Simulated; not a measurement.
Nudged elastic band run: FH$_{8}$NW

The input (input.yaml):

```yaml
crystal:
  periodic: [false, false, false]
  atoms:
    - { symbol: W, position_ang: [-0.076234, 0.297792, -0.065357] }
    - { symbol: H, position_ang: [-0.665039, -0.246967, 1.42378] }
    - { symbol: H, position_ang: [1.24458, -0.381451, -0.875563] }
    - { symbol: F, position_ang: [-0.304149, 2.139015, -0.357958] }
    - { symbol: H, position_ang: [-1.606319, -0.440011, -0.193639] }
    - { symbol: H, position_ang: [0.938642, -0.727235, 0.838825] }
    - { symbol: H, position_ang: [-0.527701, -0.515425, -1.492386] }
    - { symbol: "N", position_ang: [1.591187, 1.470646, 1.249672] }
    - { symbol: H, position_ang: [2.534967, 1.17096, 1.00016] }
    - { symbol: H, position_ang: [1.53699, 2.484104, 1.120408] }
    - { symbol: H, position_ang: [1.473177, 1.274972, 2.245058] }
basis:
  gaussian: { orbitals: def2-SVP }
hamiltonian:
  xc: b3lyp
  dispersion: d4
neb:
  order_check: false
  images: 7
  f_tol: 0.05
  max_iterations: 49
  final_atoms:
    - { symbol: W, position_ang: [0.39798424, 0.43675116, -0.27840938] }
    - { symbol: H, position_ang: [-1.24104403, 1.1526281, 3.25756089] }
    - { symbol: H, position_ang: [1.52335565, -0.78691437, -0.06414084] }
    - { symbol: F, position_ang: [-0.96819453, 1.10145507, 0.86622211] }
    - { symbol: H, position_ang: [-0.09726729, -1.04061148, 0.33718956] }
    - { symbol: H, position_ang: [0.42365418, -0.81427164, -1.4231961] }
    - { symbol: H, position_ang: [0.02569383, 0.8309156, -1.89214864] }
    - { symbol: "N", position_ang: [2.12173743, 1.27311373, -0.05355833] }
    - { symbol: H, position_ang: [3.02148577, 0.91114951, 0.25046635] }
    - { symbol: H, position_ang: [2.14626042, 2.29714765, -0.12615044] }
    - { symbol: H, position_ang: [-1.21356466, 1.16503668, 4.01916481] }
  initial_path:
    images:
      - { positions_ang: [[-0.076234, 0.297792, -0.065357], [-0.665039, -0.246967, 1.42378], [1.24458, -0.381451, -0.875563], [-0.304149, 2.139015, -0.357958], [-1.606319, -0.440011, -0.193639], [0.938642, -0.727235, 0.838825], [-0.527701, -0.515425, -1.492386], [1.591187, 1.470646, 1.249672], [2.534967, 1.17096, 1.00016], [1.53699, 2.484104, 1.120408], [1.473177, 1.274972, 2.245058]] }
      - { positions_ang: [[-0.05833824, 0.21744322, -0.03908149], [-0.47177844, -0.18293458, 1.5944394], [1.36142653, -0.27896342, -0.67033567], [-0.24366386, 2.06059026, -0.26507623], [-1.63505626, -0.34893463, -0.1116933], [0.71619698, -0.9810758, 0.64513916], [-0.42034009, -0.39927595, -1.53866203], [1.58002089, 1.51901059, 1.10728937], [2.50735936, 1.22877251, 1.05341006], [1.49258039, 2.53246956, 0.94837785], [1.31169375, 1.15929824, 2.16919288]] }
      - { positions_ang: [[-0.04044249, 0.13709445, -0.01280597], [-0.27851789, -0.11890216, 1.7650988], [1.47827306, -0.17647585, -0.46510834], [-0.18317872, 1.98216551, -0.17219447], [-1.66379353, -0.25785826, -0.0297476], [0.49375196, -1.2349166, 0.45145333], [-0.31297918, -0.28312689, -1.58493805], [1.56885478, 1.56737518, 0.96490674], [2.47975172, 1.28658501, 1.10666012], [1.44817078, 2.58083513, 0.77634769], [1.1502105, 1.04362448, 2.09332776]] }
      - { positions_ang: [[-0.02254673, 0.05674567, 0.01346954], [-0.08525733, -0.05486974, 1.9357582], [1.59511959, -0.07398827, -0.25988102], [-0.12269358, 1.90374077, -0.0793127], [-1.69253079, -0.16678189, 0.0521981], [0.27130694, -1.48875739, 0.25776749], [-0.20561827, -0.16697784, -1.63121408], [1.55768867, 1.61573977, 0.82252412], [2.45214408, 1.34439752, 1.15991018], [1.40376117, 2.62920069, 0.60431754], [0.98872725, 0.92795072, 2.01746264]] }
      - { positions_ang: [[-0.00465097, -0.02360311, 0.03974505], [0.10800322, 0.00916268, 2.10641761], [1.71196611, 0.02849931, -0.05465369], [-0.06220844, 1.82531602, 0.01356906], [-1.72126806, -0.07570552, 0.1341438], [0.04886192, -1.74259819, 0.06408165], [-0.09825735, -0.05082879, -1.67749011], [1.54652256, 1.66410436, 0.68014149], [2.42453644, 1.40221002, 1.21316024], [1.35935157, 2.67756626, 0.43228738], [0.827244, 0.81227696, 1.94159751]] }
      - { positions_ang: [[0.09600783, 0.09148546, -0.03979355], [-0.22925859, 0.29502903, 2.39420343], [1.6648135, -0.17535411, -0.05702548], [-0.28870496, 1.64435079, 0.22673233], [-1.31526786, -0.31693201, 0.18490524], [0.14255998, -1.51051655, -0.30773779], [-0.06726956, 0.16960731, -1.73115474], [1.69032628, 1.5663567, 0.49671653], [2.57377377, 1.2794449, 0.97248677], [1.55607878, 2.5824616, 0.29267793], [0.31704183, 0.90046689, 2.46098934]] }
      - { positions_ang: [[0.19666663, 0.20657403, -0.11933216], [-0.5665204, 0.58089539, 2.68198925], [1.61766088, -0.37920753, -0.05939726], [-0.51520149, 1.46338555, 0.43989559], [-0.90926767, -0.5581585, 0.23566668], [0.23625805, -1.27843491, -0.67955723], [-0.03628176, 0.3900434, -1.78481937], [1.83413, 1.46860904, 0.31329158], [2.7230111, 1.15667977, 0.7318133], [1.75280599, 2.48735695, 0.15306847], [-0.19316033, 0.98865682, 2.98038116]] }
      - { positions_ang: [[0.29732544, 0.32166259, -0.19887077], [-0.90378222, 0.86676174, 2.96977507], [1.57050826, -0.58306095, -0.06176905], [-0.74169801, 1.28242031, 0.65305885], [-0.50326748, -0.79938499, 0.28642812], [0.32995611, -1.04635328, -1.05137666], [-0.00529396, 0.6104795, -1.838484], [1.97793372, 1.37086139, 0.12986662], [2.87224844, 1.03391464, 0.49113982], [1.9495332, 2.3922523, 0.01345901], [-0.70336249, 1.07684675, 3.49977299]] }
      - { positions_ang: [[0.39798424, 0.43675116, -0.27840938], [-1.24104403, 1.1526281, 3.25756089], [1.52335565, -0.78691437, -0.06414084], [-0.96819453, 1.10145507, 0.86622211], [-0.09726729, -1.04061148, 0.33718956], [0.42365418, -0.81427164, -1.4231961], [0.02569383, 0.8309156, -1.89214864], [2.12173743, 1.27311373, -0.05355833], [3.02148577, 0.91114951, 0.25046635], [2.14626042, 2.29714765, -0.12615044], [-1.21356466, 1.16503668, 4.01916481]] }
```

Command:

```bash
$ dft run input.yaml --threads 2 --pin off --max-ram 3072MiB --backend cpu --events-out ev --progress --plain --runs-dir out
```

Output, in part (warnings, iteration lines):

```
NEB end point (image 0): max|allowed force component| = 1.845e-2 eV/Å (the criterion of neb.relax_end_points is 1.000e-2)
NEB end point (image 8): max|allowed force component| = 3.015e-2 eV/Å (the criterion of neb.relax_end_points is 1.000e-2)
NEB iter   1: max|band force component| = 2.099e1 eV/Å  barrier→ = 10.2038 eV  barrier← = 9.8636 eV  Δτ_max = 0.2000 Å  (315 SCF iters)
NEB iter   2: max|band force component| = 5.577e0 eV/Å  barrier→ = 6.7345 eV  barrier← = 6.3942 eV  Δτ_max = 0.2000 Å  (310 SCF iters)
NEB iter   3: max|band force component| = 3.359e0 eV/Å  barrier→ = 4.6152 eV  barrier← = 4.2749 eV  Δτ_max = 0.2000 Å  (277 SCF iters)
NEB iter   4: max|band force component| = 2.073e0 eV/Å  barrier→ = 3.0708 eV  barrier← = 2.7305 eV  Δτ_max = 0.2000 Å  (272 SCF iters)
NEB iter   5: max|band force component| = 2.023e0 eV/Å  barrier→ = 2.6329 eV  barrier← = 2.2926 eV  Δτ_max = 0.2000 Å  (265 SCF iters)
NEB iter   6: max|band force component| = 3.022e0 eV/Å  barrier→ = 2.3315 eV  barrier← = 1.9912 eV  Δτ_max = 0.1000 Å  (262 SCF iters)
NEB iter   7: max|band force component| = 2.292e0 eV/Å  barrier→ = 1.9205 eV  barrier← = 1.5802 eV  Δτ_max = 0.1004 Å  (250 SCF iters)
NEB iter   8: max|band force component| = 1.033e0 eV/Å  barrier→ = 1.6479 eV  barrier← = 1.3076 eV  Δτ_max = 0.1988 Å  (240 SCF iters)
NEB iter   9: max|band force component| = 9.773e-1 eV/Å  barrier→ = 1.6405 eV  barrier← = 1.3002 eV  Δτ_max = 0.1004 Å  (242 SCF iters)
NEB iter  10: max|band force component| = 8.939e-1 eV/Å  barrier→ = 1.6241 eV  barrier← = 1.2838 eV  Δτ_max = 0.1008 Å  (228 SCF iters)
NEB iter  11: max|band force component| = 1.024e0 eV/Å  barrier→ = 1.6377 eV  barrier← = 1.2974 eV  Δτ_max = 0.1006 Å  (229 SCF iters)
NEB iter  12: max|band force component| = 8.883e-1 eV/Å  barrier→ = 1.6276 eV  barrier← = 1.2873 eV  Δτ_max = 0.2000 Å  (228 SCF iters)
NEB iter  13: max|band force component| = 8.492e-1 eV/Å  barrier→ = 1.4564 eV  barrier← = 1.1161 eV  Δτ_max = 0.2000 Å  (237 SCF iters)
NEB iter  14: max|band force component| = 6.894e-1 eV/Å  barrier→ = 1.1864 eV  barrier← = 0.8461 eV  Δτ_max = 0.1010 Å  (236 SCF iters)
NEB iter  15: max|band force component| = 8.303e-1 eV/Å  barrier→ = 1.0988 eV  barrier← = 0.7585 eV  Δτ_max = 0.0502 Å  (230 SCF iters)
NEB iter  16: max|band force component| = 7.080e-1 eV/Å  barrier→ = 1.0298 eV  barrier← = 0.6895 eV  Δτ_max = 0.1007 Å  (226 SCF iters)
NEB iter  17: max|band force component| = 5.937e-1 eV/Å  barrier→ = 0.9976 eV  barrier← = 0.6574 eV  CI = image 3  Δτ_max = 0.1001 Å  (230 SCF iters)
NEB iter  18: max|band force component| = 7.470e-1 eV/Å  barrier→ = 1.0756 eV  barrier← = 0.7353 eV  CI = image 3  Δτ_max = 0.1034 Å  (230 SCF iters)
NEB iter  19: max|band force component| = 7.805e-1 eV/Å  barrier→ = 0.9982 eV  barrier← = 0.6579 eV  CI = image 3  Δτ_max = 0.0992 Å  (234 SCF iters)
NEB iter  20: max|band force component| = 7.183e-1 eV/Å  barrier→ = 0.9827 eV  barrier← = 0.6424 eV  CI = image 3  Δτ_max = 0.0997 Å  (228 SCF iters)
NEB iter  21: max|band force component| = 6.563e-1 eV/Å  barrier→ = 1.0087 eV  barrier← = 0.6684 eV  CI = image 3  Δτ_max = 0.1008 Å  (229 SCF iters)
NEB iter  22: max|band force component| = 6.327e-1 eV/Å  barrier→ = 1.0595 eV  barrier← = 0.7192 eV  CI = image 3  Δτ_max = 0.1009 Å  (226 SCF iters)
NEB iter  23: max|band force component| = 6.439e-1 eV/Å  barrier→ = 1.1423 eV  barrier← = 0.8021 eV  CI = image 3  Δτ_max = 0.2000 Å  (225 SCF iters)
NEB iter  24: max|band force component| = 9.889e-1 eV/Å  barrier→ = 1.3209 eV  barrier← = 0.9807 eV  CI = image 3  Δτ_max = 0.1002 Å  (230 SCF iters)
NEB iter  25: max|band force component| = 4.633e-1 eV/Å  barrier→ = 1.2682 eV  barrier← = 0.9279 eV  CI = image 3  Δτ_max = 0.2000 Å  (226 SCF iters)
NEB iter  26: max|band force component| = 3.061e-1 eV/Å  barrier→ = 1.2570 eV  barrier← = 0.9167 eV  CI = image 3  Δτ_max = 0.1992 Å  (227 SCF iters)
NEB iter  27: max|band force component| = 5.103e-1 eV/Å  barrier→ = 1.2557 eV  barrier← = 0.9154 eV  CI = image 3  Δτ_max = 0.1003 Å  (234 SCF iters)
NEB iter  28: max|band force component| = 4.556e-1 eV/Å  barrier→ = 1.2546 eV  barrier← = 0.9144 eV  CI = image 3  Δτ_max = 0.1011 Å  (225 SCF iters)
NEB iter  29: max|band force component| = 3.110e-1 eV/Å  barrier→ = 1.2542 eV  barrier← = 0.9140 eV  CI = image 3  Δτ_max = 0.1032 Å  (230 SCF iters)
NEB iter  30: max|band force component| = 5.255e-1 eV/Å  barrier→ = 1.2540 eV  barrier← = 0.9137 eV  CI = image 3  Δτ_max = 0.0510 Å  (231 SCF iters)
NEB iter  31: max|band force component| = 4.958e-1 eV/Å  barrier→ = 1.2538 eV  barrier← = 0.9135 eV  CI = image 3  Δτ_max = 0.0503 Å  (236 SCF iters)
NEB iter  32: max|band force component| = 3.021e-1 eV/Å  barrier→ = 1.2536 eV  barrier← = 0.9134 eV  CI = image 3  Δτ_max = 0.0503 Å  (235 SCF iters)
NEB iter  33: max|band force component| = 1.962e-1 eV/Å  barrier→ = 1.2536 eV  barrier← = 0.9133 eV  CI = image 3  Δτ_max = 0.1005 Å  (226 SCF iters)
NEB iter  34: max|band force component| = 1.807e-1 eV/Å  barrier→ = 1.2535 eV  barrier← = 0.9133 eV  CI = image 3  Δτ_max = 0.1023 Å  (219 SCF iters)
NEB iter  35: max|band force component| = 2.278e-1 eV/Å  barrier→ = 1.2535 eV  barrier← = 0.9133 eV  CI = image 3  Δτ_max = 0.0504 Å  (230 SCF iters)
NEB iter  36: max|band force component| = 2.238e-1 eV/Å  barrier→ = 1.2535 eV  barrier← = 0.9132 eV  CI = image 3  Δτ_max = 0.0502 Å  (217 SCF iters)
NEB iter  37: max|band force component| = 1.769e-1 eV/Å  barrier→ = 1.2535 eV  barrier← = 0.9132 eV  CI = image 3  Δτ_max = 0.0501 Å  (217 SCF iters)
NEB iter  38: max|band force component| = 1.910e-1 eV/Å  barrier→ = 1.2535 eV  barrier← = 0.9132 eV  CI = image 3  Δτ_max = 0.0251 Å  (208 SCF iters)
NEB iter  39: max|band force component| = 1.767e-1 eV/Å  barrier→ = 1.2535 eV  barrier← = 0.9132 eV  CI = image 3  Δτ_max = 0.0251 Å  (214 SCF iters)
NEB iter  40: max|band force component| = 1.486e-1 eV/Å  barrier→ = 1.2535 eV  barrier← = 0.9132 eV  CI = image 3  Δτ_max = 0.0250 Å  (210 SCF iters)
NEB iter  41: max|band force component| = 1.288e-1 eV/Å  barrier→ = 1.2535 eV  barrier← = 0.9132 eV  CI = image 3  Δτ_max = 0.0251 Å  (212 SCF iters)
NEB iter  42: max|band force component| = 1.107e-1 eV/Å  barrier→ = 1.2535 eV  barrier← = 0.9132 eV  CI = image 3  Δτ_max = 0.0251 Å  (228 SCF iters)
NEB iter  43: max|band force component| = 1.138e-1 eV/Å  barrier→ = 1.2535 eV  barrier← = 0.9132 eV  CI = image 3  Δτ_max = 0.0250 Å  (219 SCF iters)
NEB iter  44: max|band force component| = 1.171e-1 eV/Å  barrier→ = 1.2535 eV  barrier← = 0.9132 eV  CI = image 3  Δτ_max = 0.0251 Å  (221 SCF iters)
NEB iter  45: max|band force component| = 1.053e-1 eV/Å  barrier→ = 1.2535 eV  barrier← = 0.9132 eV  CI = image 3  Δτ_max = 0.0501 Å  (213 SCF iters)
NEB iter  46: max|band force component| = 9.451e-2 eV/Å  barrier→ = 1.2535 eV  barrier← = 0.9132 eV  CI = image 3  Δτ_max = 0.0502 Å  (210 SCF iters)
NEB iter  47: max|band force component| = 9.760e-2 eV/Å  barrier→ = 1.2535 eV  barrier← = 0.9132 eV  CI = image 3  Δτ_max = 0.0250 Å  (210 SCF iters)
NEB iter  48: max|band force component| = 9.444e-2 eV/Å  barrier→ = 1.2535 eV  barrier← = 0.9132 eV  CI = image 3  Δτ_max = 0.0251 Å  (214 SCF iters)
NEB iter  49: max|band force component| = 5.577e-2 eV/Å  barrier→ = 1.2535 eV  barrier← = 0.9132 eV  CI = image 3  Δτ_max = 0.0251 Å  (218 SCF iters)
Error: NEB band did not converge after 49 iterations: max|band force component| = 5.58e-2 eV/Å (threshold 5.0e-2); raise `neb.max_iterations` in a new run, which can start from the last band evaluated (`neb.initial_path`, with `crystal.atoms` and `neb.final_atoms` set to its first and last images), …
```

It did not converge within its limit. The band didn't meet its force threshold, so its energies are provisional: the largest band force was still 0.06 eV/Å, and over the last iterations the top stayed at 1.25 eV. Neighbouring images lie up to 3.1 Å apart, so the band is torn or far too coarse. The orbitals stay closed-shell, which can raise the energy where a bond breaks towards radicals; this wasn't checked here.

Final band (atoms are numbered from 1 in the order of the input):

| image | path coordinate (Å) | energy (kcal/mol) | W1–H2 (Å) | N8–H11 (Å) | H2–H11 (Å) |
| --- | --- | --- | --- | --- | --- |
| 0 | 0.00 | 0.0 | 1.69 | 1.02 | 2.75 |
| 1 | 3.13 | 8.8 | 1.72 | 1.02 | 3.62 |
| 2 | 6.26 | 0.7 | 1.69 | 1.02 | 3.18 |
| 3 | 9.39 | 28.9 | 1.84 | 1.38 | 1.02 |
| 4 | 12.33 | 8.6 | 3.59 | 3.87 | 0.76 |
| 5 | 15.26 | 18.3 | 4.42 | 3.49 | 0.76 |
| 6 | 18.20 | 8.6 | 3.95 | 4.34 | 0.76 |
| 7 | 21.13 | 8.4 | 3.85 | 3.64 | 0.76 |
| 8 | 24.07 | 7.8 | 3.96 | 5.27 | 0.76 |

Run time: 16 min on 2 threads of Arm Neoverse V2 (shared host), peak memory 0.21 GiB.
